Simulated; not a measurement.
`[BH2][GaH][OH]` + CH₃OH → `C[O][GaH][OH]` + BH₃ at 500 K and 1 bar (cleavage of the Ga–B bond).

Calculated with an electronic-structure code (gas phase, PBE0-D4/def2-TZVP geometries, no zero-point term in ΔE). CCSD(T)/CBS is the MP2 limit (def2-TZVPP, def2-QZVPP) plus CCSD(T) − MP2 in def2-TZVPP, frozen cores. This one scheme is used for every species. For Ga outer-core shells are correlated without core-valence functions, which leaves a few kJ/mol of doubt a bond. Scalar relativity is left out up to krypton. Each species was taken in one conformer, which may not be the lowest.

```json
{"species": "`[BH2][GaH][OH]`", "CCSD(T)/CBS energy (Eh)": "-2026.29567", "H − E (kJ/mol)": "141.1", "S (J/(mol·K))": "356.1"}
{"species": "CH₃OH", "CCSD(T)/CBS energy (Eh)": "-115.61712", "H − E (kJ/mol)": "157.0", "S (J/(mol·K))": "265.4"}
{"species": "`C[O][GaH][OH]`", "CCSD(T)/CBS energy (Eh)": "-2115.38867", "H − E (kJ/mol)": "205.3", "S (J/(mol·K))": "393.0"}
{"species": "BH₃", "CCSD(T)/CBS energy (Eh)": "-26.55200", "H − E (kJ/mol)": "86.8", "S (J/(mol·K))": "208.8"}
```

H − E and S are ideal-gas, rigid-rotor, harmonic terms from PBE0-D4/def2-TZVP, for one conformer and one mirror image of each species. 1 Eh = 2625.50 kJ/mol, R = 8.31446 J/(mol·K).

Task: By hand: ΔE, ΔH, ΔS and ΔG.

Result: ΔE = (-2115.38867) + (-26.55200) − (-2026.29567) − (-115.61712) = -0.02788 Eh = -73.2 kJ/mol. Δ(H − E) = 205.3 + 86.8 − 141.1 − 157.0 = -6.0, so ΔH = -79.2 kJ/mol. ΔS = 393.0 + 208.8 − 356.1 − 265.4 = -19.7 J/(mol·K). ΔG = -79.2 − 500 × (-19.7)/1000 = -69.4 kJ/mol.

Task: By hand: the equilibrium constant, and the temperature at which ΔG would vanish if ΔH and ΔS stayed fixed.

Result: log₁₀ K = −ΔG/(RT ln 10) = 7.3. ΔG = 0 at ΔH/ΔS = 4020 K, far beyond where these terms or the molecules hold.

ΔH outweighs TΔS. A doubt of 5 kJ/mol in ΔE shifts log₁₀ K by 0.5 here. Other conformers and mirror images would add mixing entropy, several J/(mol·K) or more a flexible species. These are equilibria of isolated gas molecules and say nothing of rates. Largest T1 diagnostic: 0.015 (customary marks: 0.02 for closed shells, 0.045 for open ones).

Wall-clock times of runs on species here (4 to 9 atoms): PBE0-D4/def2-TZVPP single point (4 runs), 0.45 to 3 s each on 2 threads; PBE0-D4/def2-TZVP relaxation (4 runs), 2 to 39 s each on 2 threads, plus one NVIDIA H100 GPU for one of the runs; MP2/def2-QZVPP single point, 12 s on 2 threads; PBE0-D4/def2-TZVP vibrational analysis (4 runs), 3.5 s to 2.4 min each on 2 threads, plus one NVIDIA H100 GPU for one of the runs. They ran on AMD EPYC 7R13 or Arm Neoverse V2 (where recorded). Some hosts and some GPUs were shared, so the times are rough. The program was a development build.
